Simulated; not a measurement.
Neutral astatine inside a hard spherical wall (all orbitals vanish at R), configuration held at [Hg] 6p5 and not refilled when levels cross. Calculated with a radial shooting solver on a logarithmic mesh with Libxc functionals: scalar-relativistic Kohn-Sham, LDA (Slater exchange, VWN5 correlation), spin-polarised, spherical densities, point nucleus; open shells are filled with parallel spins first (spin-orbit coupling, left out, can overturn this in heavy ions). Eigenvalues in eV for spin up, with the zero of energy where the potential of the charges vanishes at infinity; a dash marks a level that is unbound or too diffuse for the functional's potential to be trusted. A positive occupied level is held by the wall or, in an anion where self-interaction has pushed it up, behind a barrier. The pressure on the wall is -dE/dV.

R (bohr)	E (hartree)	kinetic (hartree)	e(5p)	e(5d)	e(6s)	e(6p)	e(7s, empty)	e(6d, empty)	pressure (GPa)
free	-22855.9965	26122.911	-116.93	-39.789	-19.872	-7.072	-0.766	-	0
15	-22855.9965	26122.911	-116.93	-39.789	-19.872	-7.072	-0.737	1.039	< 0.0001
10	-22855.9964	26122.913	-116.92	-39.778	-19.863	-7.063	-0.380	1.679	0.00393
8	-22855.9945	26122.931	-116.81	-39.675	-19.773	-6.979	0.498	2.494	0.102
7	-22855.9884	26122.982	-116.57	-39.443	-19.574	-6.787	1.673	3.368	0.541
6	-22855.9636	26123.154	-115.91	-38.791	-19.033	-6.229	4.236	5.057	3.00
3.5	-22854.6751	26129.309	-104.79	-28.270	-9.561	5.997	44.548	27.831	411
3	-22852.9052	26136.757	-96.766	-20.834	-1.005	17.651	77.929	46.410	1430
2	-22832.3041	26214.189	-50.820	25.237	74.165	114.26	302.58	175.10	32800

Cost: 9 timed runs behind this took 0.32 to 0.37 s of wall time each (median 0.34 s), on one thread (processor not recorded).
